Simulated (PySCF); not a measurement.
EPR parameters of C4H8NSi

C4H8NSi (doublet state).
Structure used (GFN2-xTB), in Å, numbered top down from 1:
```
atom  x, y, z in Å
N1     2.4466    0.1083    0.3257
Si2    0.9883   -0.0909   -0.5839
C3    -0.2363    1.2525   -0.2279
C4    -1.5578    0.7047    0.1484
C5    -1.4696   -0.7914    0.2293
C6    -0.3135   -1.3650   -0.0816
H7     2.3831    0.2756    1.3175
H8     3.2202   -0.5061    0.1323
H9     1.4514   -0.2584   -1.9675
H10   -0.1329    2.3188   -0.3334
H11   -2.3260    0.9972   -0.5827
H12   -1.9017    1.1205    1.1065
H13   -2.3575   -1.3293    0.5380
H14   -0.1952   -2.4370   -0.0430
```

The hyperfine couplings belong to this conformer and change with its torsions.

The species is `N[Si@@H]1[CH]CC=C1` [radical].

Method used: UKS B3LYP, pcH-1 on C H N Si, non-relativistic, mean-field spin-orbit, GIAO in PySCF. One conformer (not necessarily the lowest) at the GFN2-xTB geometry, without solvent, vibrations or thermal averaging. Couplings are sensitive to structure, and on GFN2-xTB geometries they can be far from those on DFT ones. No stability test was run, so a lower SCF solution isn't excluded.

* g1, g2, g3: 2.00217, 2.00254, 2.00302
* g_iso: 2.00258
* Form of g: rhombic: the two nearest values differ by 44 % of g3 − g1
* ⟨S²⟩: 0.7534 (exact 0.7500)
* HOMO–LUMO gap, α and β orbitals: 5.82, 4.55 eV
* Total energy: -501.47674 Eh
* Basis functions: 240

Isotropic coupling and dipolar principal values T1 to T3, in MHz:

```csv
atom,isotope,a_iso,of which spin–orbit,T1,T2,T3,Mulliken spin population
N1,14N,10.8,0.0,-0.7,-0.6,1.3,0.01
Si2,29Si,42.0,0.0,-3.7,-0.5,4.2,0.01
C3,13C,78.3,-0.1,-74.5,-73.7,148.1,1.00
C4,13C,-29.6,0.0,-2.6,0.7,1.9,-0.08
C5,13C,2.4,0.0,-3.1,-0.4,3.6,0.03
C6,13C,-4.1,0.0,-2.5,0.1,2.3,-0.02
H7,1H,-1.0,0.0,-3.3,-1.7,5.0,0.00
H8,1H,5.9,0.0,-1.7,-1.2,3.0,0.00
H9,1H,47.2,0.0,-3.4,-1.6,5.0,0.03
H10,1H,-56.0,0.0,-35.8,-0.5,36.3,-0.04
H11,1H,98.4,0.0,-5.4,-3.1,8.5,0.04
H12,1H,87.7,0.0,-5.2,-3.6,8.8,0.03
H13,1H,-3.4,0.0,-2.6,-1.5,4.1,0.00
H14,1H,-0.6,0.0,-1.4,-0.9,2.3,0.00
```

Largest spin populations (Mulliken): C3 (+1.00) and C4 (-0.08). No atom but C3 exceeds +0.15. The positive populations add up to 1.15 and the negative ones to -0.15, together 2S = 1. The angles at C3 add up to 359.8°, so it is planar; its axial dipolar tensor and the negative coupling of its proton fit spin in a p orbital normal to that plane.

Axes: g2 points within 12° of the C3–C4 bond.

Under fast tumbling the dipolar parts average out, and these isotropic splittings remain (the largest six): 1 × 1H (H11, I = 1/2, 2 lines) with 3.51 mT, 1 × 1H (H12, I = 1/2, 2 lines) with 3.13 mT, 1 × 1H (H10, I = 1/2, 2 lines) with 2.00 mT, 1 × 1H (H9, I = 1/2, 2 lines) with 1.69 mT, 1 × 14N (N1, I = 1, 3 lines) with 0.39 mT and 1 × 1H (H13, I = 1/2, 2 lines) with 0.12 mT.

Nuclei that the bonding pattern makes equivalent are averaged, as if the motion that swaps them (rotation, inversion, ring flip) were fast. The 1H value of +2.5 MHz is a mean of couplings from -1.0 to 5.9 MHz in this one geometry, not an average over conformers.

The 13C coupling of C3 (78.3 MHz) shows only in satellite lines or after enrichment, since that isotope makes up about 1.07 % of natural carbon.

The 29Si coupling of Si2 (42.0 MHz) shows only in satellite lines or after enrichment, since that isotope makes up about 4.7 % of natural silicon.

The run took 26 s (grids of density and orbitals included) on one thread, AMD EPYC 9R45 (x86_64), shared host, and the process peaked at 0.87 GiB of memory.
